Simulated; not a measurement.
All-electron atom: the nitrogen ion N2+ in [He] 2s2 2p1. Method: non-relativistic Kohn-Sham, PBE, spin-polarised, spherical densities, point nucleus; open shells are filled with parallel spins first; computed with a radial shooting solver on a logarithmic mesh with Libxc functionals.

X-ray form factor f0, the Fourier transform of the density (f0(0) = 5):

sin(theta)/lambda (1/angstrom),f0 (electrons)
0.05,4.910
0.1,4.656
0.15,4.283
0.2,3.847
0.25,3.403
0.3,2.991
0.4,2.342
0.5,1.932
0.6,1.692
0.8,1.443
1,1.270
1.25,1.056
1.5,0.852
2,0.531

The calculation behind this took 0.06 s (wall time) on one thread (processor not recorded).
